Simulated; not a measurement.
Isolated molecules relaxed with PBE0-D4/def2-TZVP; ΔE leaves out vibrations. CCSD(T)/CBS is the MP2 limit (def2-TZVPP, def2-QZVPP) plus CCSD(T) − MP2 in def2-TZVPP, frozen cores. This one scheme is used for every species. Scalar relativity is left out up to krypton. Each species was taken in one conformer, which may not be the lowest.

Reaction (cleavage of the B–Zn bond): `C[B](C)[ZnH]` + H₂S → `CB(C)S` + `[ZnH2]`

| species | CCSD(T)/CBS(def2) energy (Eh) |
| --- | --- |
| `C[B](C)[ZnH]` | -1883.46486 |
| H₂S | -398.97279 |
| `CB(C)S` | -502.93918 |
| `[ZnH2]` | -1779.54550 |

(1) Work out ΔE.

Largest T1 diagnostic among the species: 0.016.

## Answers

(1) ΔE = (-502.93918) + (-1779.54550) − (-1883.46486) − (-398.97279) = -0.04703 Eh = -123.5 kJ/mol.

At CCSD(T), def2-SVP lies −4.9 kJ/mol from the extrapolated value and def2-TZVPP −3.3 kJ/mol. The D4 term adds −3.8 kJ/mol with B3LYP and −1.9 kJ/mol with PBE0; it sums over pairs of atoms, weighted by their polarisabilities, and B3LYP, whose exchange is more repulsive, gets the larger term. Leaving LDA and LC-ωPBE aside and taking each functional with its dispersion term where it has one, the values, not all of them listed here, spread over 15.3 kJ/mol, from B97M-V to BLYP-D4. LDA lies −7.5 kJ/mol from PBE without D4.

B3LYP here is the variant with VWN-RPA as its local correlation; programs differ in this.

Wall times of runs on species here (3 to 11 atoms): BLYP-D4/def2-TZVPP single point (4 runs), 0.2 to 3 s each; LC-wPBE/def2-TZVPP single point (2 runs), 1.6 to 3 s each; PBE0-D4/def2-TZVP relaxation (4 runs), 0.6 to 45 s each; PBE0-D4/def2-TZVP vibrational analysis (4 runs), 2.9 s to 2.7 min each. They ran on 2 to 4 threads of Arm Neoverse V2 (where recorded). Some hosts were shared, and the program was a development build.
